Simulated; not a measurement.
A set of 12 reactions (carbene extrusion), with CCSD(T)/CBS values in kJ/mol:

| reaction | ΔE |
| --- | --- |
| `CC/C=C(\C)CC` → `CCC=C(C)C` + `[CH2]` (triplet) | 433.6 |
| `FC[SiH2][GaH2]` → `[CH2]` (triplet) + `F[SiH2][GaH2]` | 245.7 |
| `OBCB[SiH3]` → `[CH2]` (triplet) + `OBB[SiH3]` | 519.2 |
| `O[CH](F)[SnH3]` → `[CH]F` + `[OH][SnH3]` | 291.4 |
| `C=CCCC(C)C` → `C=CCCCC` + `[CH2]` (triplet) | 441.8 |
| `FC[SiH2][GaH2]` → `[CH]F` + `[SiH3][GaH2]` | 381.3 |
| `CC1(N)CO1` → `[CH2]` (triplet) + `NC1CO1` | 456.9 |
| `C[O][Cd][CH3]` → `[CH2]` (triplet) + `[CH3][Cd][OH]` | 367.4 |
| `COCC[SiH3]` → `[CH2]` (triplet) + `OCC[SiH3]` | 396.4 |
| `[CH3][GeH]1[CH2][NH]1` → `[CH2]` (triplet) + `[CH2]1[NH][GeH2]1` | 472.1 |
| `N#CCB(N)O` → `[CH2]` (triplet) + `N#CB(N)O` | 425.0 |
| `C[O][W](=[S])(=[S])[Cl]` → `[CH2]` (triplet) + `[OH][W](=[S])(=[S])[Cl]` | 396.6 |

Isolated molecules relaxed with PBE0-D4/def2-TZVP; ΔE leaves out vibrations. CBS: MP2 limit from def2 TZ/QZ plus the TZ coupled-cluster correction, frozen cores. This one scheme is used for every species. Functionals use def2-TZVPP. B3LYP here is the variant with VWN-RPA as its local correlation; programs differ in this. Triplets are unrestricted, without spin–orbit coupling. def2 core potentials past Kr. For Cd, Ga, Ge, Sn, W outer-core shells are correlated without core-valence functions, which leaves a few kJ/mol of doubt a bond. Scalar relativity is left out up to krypton. Each species was taken in one conformer, which may not be the lowest.

(1) Give the mean, mean absolute and largest difference (level minus CCSD(T)/CBS, kJ/mol) for: PBE0-D4, B3LYP-D4, ωB97M-V, r2SCAN, PBE0, B3LYP, MP2/def2-TZVPP, CCSD/def2-TZVPP, CCSD(T)/def2-TZVPP, HF/def2-QZVPP, MP2/def2-QZVPP, SCS-MP2/def2-QZVPP, MP2/CBS(def2), CCSD/CBS(def2). (Best estimate.)

The largest T1 diagnostic in the set is 0.022, for `[OH][W](=[S])(=[S])[Cl]` (customary mark 0.02).

CCSD(T)/CBS is a level of theory with its own doubt, and the functionals carry their triple-zeta basis error, so these figures describe this set and don't rank the functionals.

## Answers

(1) The program gave:
```csv
level,mean,mean absolute,largest
PBE0-D4,4.0,8.1,35.3
B3LYP-D4,-4.2,6.0,-11.9
ωB97M-V,3.9,3.9,12.5
r2SCAN,-14.6,22.8,28.1
PBE0,-1.9,9.6,29.8
B3LYP,-14.9,14.9,-21.8
MP2/def2-TZVPP,5.5,6.0,21.3
CCSD/def2-TZVPP,-19.4,19.4,-24.0
CCSD(T)/def2-TZVPP,-8.7,8.7,-11.9
HF/def2-QZVPP,-132.3,132.3,-162.4
MP2/def2-QZVPP,10.2,10.4,25.1
SCS-MP2/def2-QZVPP,8.3,8.3,13.2
MP2/CBS(def2),14.2,14.2,28.6
CCSD/CBS(def2),-10.7,10.7,-15.0
```

Wall-clock times of runs on species here (3 to 21 atoms): PBE0-D4/def2-TZVPP single point (25 runs), 0.5 to 11 s each on 2 to 4 threads, plus one NVIDIA H100 GPU for 4 of the runs; wB97M-V/def2-TZVPP single point (25 runs), 1.6 to 22 s each on 2 to 4 threads, plus one NVIDIA H100 GPU for 4 of the runs; MP2/def2-QZVPP single point (22 runs), 5.5 to 36 s each on 2 to 4 threads, plus one NVIDIA H100 GPU for 4 of the runs; PBE0-D4/def2-TZVP vibrational analysis (21 runs), 1.9 s to 3.8 min each on 2 to 4 threads. They ran on various AMD EPYC, Arm Neoverse and Intel Xeon processors (where recorded). Some hosts and some GPUs were shared, and the program was a development build.
